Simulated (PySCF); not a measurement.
The vertical singlet excitations below were computed for one of the candidates. Theory: PySCF, TDDFT CAM-B3LYP/def2-SVPD, vertical, gas phase, core orbitals frozen in the response. Geometries: GFN2-xTB, one conformer each.

```csv
state,E (eV),f,"main configurations (H = HOMO, L = LUMO)"
S1,5.70,0.077,H→L (95%)
S2,6.11,0.015,"H→L+1 (75%), H→L+3 (17%)"
S3,6.37,0.044,"H→L+2 (52%), H→L+4 (24%)"
S4,6.58,0.033,"H→L+3 (36%), H→L+2 (28%), H→L+5 (12%)"
S5,7.03,0.039,"H→L+5 (50%), H→L+7 (17%), H→L+6 (12%)"
S6,7.17,0.0031,"H→L+4 (50%), H→L+6 (32%)"
S7,7.32,0.313,H-1→L (87%)
S8,7.45,0.010,"H→L+7 (49%), H→L+5 (28%)"
```

Triplets computed (Tamm–Dancoff): 3.94, 4.50, 5.84 eV.

Problem. Which candidate is it? All have the formula C6H7FO.
A. `C1(C=C)(CC1)C(=O)F`
B. `C=C(C)CC(F)=C=O`
C. `CC#CC(=O)[C@H](C)F`
D. `C=C[C@H]1COC=C1F`
E. `C1[C@@](C)(C(C=C1)=O)F`

Solution. D. Its S1 lies at 5.70 eV; the nearest of the others has S1 at 6.11 eV. S1 is HOMO→LUMO (95%). Löwdin shares by element: HOMO carbon 47% or more, oxygen 28%, fluorine 10% (atoms not listed hold the other 15%); LUMO carbon 68% or more (atoms not listed hold the other 32%). At the same level the other candidates give, for their lowest levels:
- `C[C@]1(F)CC=CC1=O`: 3.79 eV (f 0.001); 6.07 eV (f 0.267); 6.87 eV (f 0.004); 6.99 eV (f 0.002); 7.46 eV (f 0.008); T1 3.31 eV; HOMO -8.87, LUMO -0.73 eV
- `CC#CC(=O)[C@H](C)F`: 4.04 eV (f 0.000); 4.71 eV (f 0.000); 5.68 eV (f 0.168); 7.02 eV (f 0.000); 7.41 eV (f 0.035); T1 3.52 eV; HOMO -9.31, LUMO -0.71 eV
- `C=C(C)CC(F)=C=O`: 2.55 eV (f 0.001); 5.45 eV (f 0.018); 6.05 eV (f 0.006); 6.43 eV (f 0.075); 7.04 eV (f 0.034); T1 2.09 eV; HOMO -8.07, LUMO -0.86 eV
- `C=CC1(C(=O)F)CC1`: 6.11 eV (f 0.001); 6.48 eV (f 0.075); 6.94 eV (f 0.341); 7.30 eV (f 0.052); 7.78 eV (f 0.001); T1 4.21 eV; HOMO -8.91, LUMO 0.48 eV

Shape of the structure used: `[CH2:1]=[CH:2][C@H:3]1[CH2:4][O:5][CH:6]=[C:7]1[F:8]`: C1–C2–C3–C4 129°.

Run times: 5 timed runs behind this (TDDFT CAM-B3LYP/def2-SVPD; inputs of 15 atoms) took 47 s to 2 min of wall time each (median 62 s), on one thread of Arm Neoverse V1 or Arm Neoverse V2 (where recorded). Some hosts were shared, so the times are rough.
